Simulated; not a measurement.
A geometry relaxed with B3LYP-D3(BJ)/def2-TZVP, charge 0, multiplicity 1:

```xyz
9

B     -1.2694    -0.2081    -0.1868
C      0.0420     0.6177    -0.0659
B      1.2437    -0.3419     0.1602
H     -1.6438    -0.8659     0.7345
H     -1.9076    -0.2116    -1.1943
H      0.1908     1.3429    -0.8636
H     -0.0668     1.1153     0.9141
H      1.2844    -1.0220     1.1389
H      2.1266    -0.4263    -0.6371
```

**Question.** Write the SMILES and the bond lengths and angles.

**Answer.** `BCB`
Bonded distances (Å): B1–C2 1.554, B1–H4 1.192, B1–H5 1.193, C2–B3 1.554, C2–H6 1.088, C2–H7 1.104, B3–H8 1.192, B3–H9 1.193. Angles (°): C2–B1–H4 119.9, C2–B1–H5 121.2, H4–B1–H5 118.9, B1–C2–B3 109.6, B1–C2–H6 114.3, B1–C2–H7 103.0, B3–C2–H6 114.3, B3–C2–H7 103.0, H6–C2–H7 111.3, C2–B3–H8 119.9, C2–B3–H9 121.2, H8–B3–H9 118.9.
